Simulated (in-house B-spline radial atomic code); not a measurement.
RPA and G0W0 on wB97X: Es⁶⁺

Configuration [Rn] 5f7, highest spin, mean-field start wB97X. Computed with a B-spline radial code for spherical atoms: all electrons, scalar-relativistic (spin-free one-electron X2C), finite nucleus, each spin shell either full or empty, empty states to l = 9 with an (l + 1/2)⁻⁴ tail; G0W0 by contour deformation at full frequency.

Without the two-electron picture change, the correlation of inner shells comes somewhat too large for so heavy an element.

Command:
```bash
python run_gw.py task.json out
```
Settings (radii: box in bohr, nucleus in fm):
```
Z                        99
electrons                93
configuration            [Rn] 5f7
hamiltonian              x2c
method                   wb97x
lmax                     9
rms_radius               5.85048
spin_polarised           True
box_radius               9.29
intervals                66
```

Time taken, with all properties: 12 s on 1 thread of Arm Neoverse V1, with other jobs on the host.

Energies (hartree):

| term | value |
| --- | --- |
| mean-field total | -33835.56653 |
| Hartree-Fock functional on these orbitals | -33824.01434 |
| direct second order | -9.6991 |
| second-order exchange | 2.3927 |
| SOSEX correction | 2.2755 |

(1) What is the RPA correlation energy, and what remains with SOSEX?

Quasi-particle levels (eV):

```json
{"level": "5f up", "occupied": "yes", "mean field": "-93.78", "Σx - vxc": "-5.25", "Σc": "?", "QP weight": "?", "G0W0": "?"}
{"level": "6p down", "occupied": "yes", "mean field": "-100.70", "Σx - vxc": "-2.00", "Σc": "-1.45", "QP weight": "0.963", "G0W0": "-104.15"}
{"level": "6p up", "occupied": "yes", "mean field": "-103.87", "Σx - vxc": "-3.57", "Σc": "-0.28", "QP weight": "0.930", "G0W0": "-107.72"}
{"level": "5f down", "occupied": "no", "mean field": "-77.33", "Σx - vxc": "9.61", "Σc": "-6.01", "QP weight": "0.956", "G0W0": "-73.73"}
```

G0W0 = mean field + (Σx - vxc) + Σc, with Σc (partial-wave tail included) taken at the quasi-particle energy. Only the outer levels were computed. Levels of low weight are left out.

(2) Where does G0W0 put 5f up?

## Answers

(1) RPA gives -8.6695 hartree (-2.54 eV per electron); RPA + SOSEX gives -6.394, and the second-order doubles -7.3064 hartree (no singles). SOSEX takes back 26 % of the RPA value.

(2) At -98.56 eV, with Σc = 0.47 eV and a quasi-particle weight of 0.955. The tabulated removal energy is 97 ± 2 eV (NIST, tabulated theory); the calculation leaves out spin-orbit coupling, Breit and QED terms, and what these don't explain is the method's own error.
